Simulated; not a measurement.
Fractional charge and spin in the 6s shell of nobelium: the spin-up occupation runs from 0 to 1 and the spin-down occupation from 0 to 1; the fullest corner is No2+, [Xe] 4f14 5d10 5f14 6p6 6s(up 1, down 1). Calculated with a radial shooting solver on a logarithmic mesh with Libxc functionals: scalar-relativistic Kohn-Sham, PBE, spin-polarised, spherical densities, point nucleus. Energy (eV) minus the two flat planes that join the four corners (they meet along the diagonal where the two added fractions sum to one electron); zero is where a piecewise linear energy would lie.

\begin{tabular}{lrrrrr}
down \ up & 0 & 0.25 & 0.5 & 0.75 & 1 \\ \hline
0 & 0.000 & -1.449 & -1.924 & -1.438 & 0.000 \\
0.25 & -1.449 & -1.873 & -1.335 & 0.152 & -1.368 \\
0.5 & -1.924 & -1.335 & 0.203 & -1.267 & -1.814 \\
0.75 & -1.438 & 0.152 & -1.267 & -1.764 & -1.353 \\
1 & 0.000 & -1.368 & -1.814 & -1.353 & 0.000 \\
\end{tabular}

Corners above the fullest one (they belong to No3+ and the next ion): (up 1, down 0) 86.320 eV, (up 0, down 1) 86.320 eV, (up 0, down 0) 188.42 eV. With half an added electron in each spin the energy lies 0.203 eV from the planes, and with half an added electron in spin up alone -1.924 eV. The planes are only a guide here: the flat-plane condition holds for ground states with one frontier orbital, while this shell lies below other occupied shells, so the corners above the fullest one are inner-hole states and not the ground states of those ions.

Timing: 15 timed runs behind this took 0.37 to 0.39 s of wall time each (median 0.38 s), on one thread (processor not recorded).
